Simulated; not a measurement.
Values are calculated unless marked as measured or tabulated.
Isoelectronic series with 13 electrons, each ion in its NIST ground configuration. Code: a radial shooting solver on a logarithmic mesh with Libxc functionals. Model: scalar-relativistic Kohn-Sham, LDA (Slater exchange, Perdew-Wang correlation), spin-polarised, spherical densities, finite nucleus; open shells are filled with parallel spins first (spin-orbit coupling, left out, can overturn this in heavy ions); Fermi nuclear charge, rms radius of each element as measured or else 0.836 A^(1/3) + 0.57 fm. Total energies (hartree) and mean radii <r> (bohr) (* marks an orbital that is empty in some or all of the ions):

Er55+: configuration [Ne] 3s2 3p1; E (hartree) -9788.2030; 3d down* 0.1757; 3d up* 0.1758; 3p down* 0.1999; 3p up 0.1999; 3s down 0.2051; 3s up 0.2050
Yb57+: configuration [Ne] 3s2 3p1; E (hartree) -10435.4978; 3d down* 0.1698; 3d up* 0.1699; 3p down* 0.1931; 3p up 0.1930; 3s down 0.1977; 3s up 0.1977
Hf59+: configuration [Ne] 3s2 3p1; E (hartree) -11107.7600; 3d down* 0.1642; 3d up* 0.1643; 3p down* 0.1867; 3p up 0.1866; 3s down 0.1908; 3s up 0.1907
W61+: configuration [Ne] 3s2 3p1; E (hartree) -11805.6185; 3d down* 0.1590; 3d up* 0.1591; 3p down* 0.1806; 3p up 0.1805; 3s down 0.1842; 3s up 0.1842
Os63+: configuration [Ne] 3s2 3p1; E (hartree) -12529.7101; 3d down* 0.1541; 3d up* 0.1542; 3p down* 0.1749; 3p up 0.1748; 3s down 0.1780; 3s up 0.1780
Pt65+: configuration [Ne] 3s2 3p1; E (hartree) -13280.8111; 3d down* 0.1495; 3d up* 0.1495; 3p down* 0.1695; 3p up 0.1694; 3s down 0.1721; 3s up 0.1721
Hg67+: configuration [Ne] 3s2 3p1; E (hartree) -14059.6431; 3d down* 0.1451; 3d up* 0.1451; 3p down* 0.1644; 3p up 0.1643; 3s down 0.1665; 3s up 0.1665
Pb69+: configuration [Ne] 3s2 3p1; E (hartree) -14867.0681; 3d down* 0.1409; 3d up* 0.1410; 3p down* 0.1595; 3p up 0.1595; 3s down 0.1612; 3s up 0.1611
Po71+: configuration [Ne] 3s2 3p1; E (hartree) -15703.9376; 3d down* 0.1370; 3d up* 0.1371; 3p down* 0.1549; 3p up 0.1549; 3s down 0.1561; 3s up 0.1560
Rn73+: configuration [Ne] 3s2 3p1; E (hartree) -16571.0928; 3d down* 0.1333; 3d up* 0.1333; 3p down* 0.1506; 3p up 0.1505; 3s down 0.1512; 3s up 0.1511

Time and hardware: 10 timed runs behind this took 0.15 to 5.9 s of wall time each (median 0.15 s), on one thread of Arm Neoverse N1. The hosts were shared with other jobs, which can slow a run.
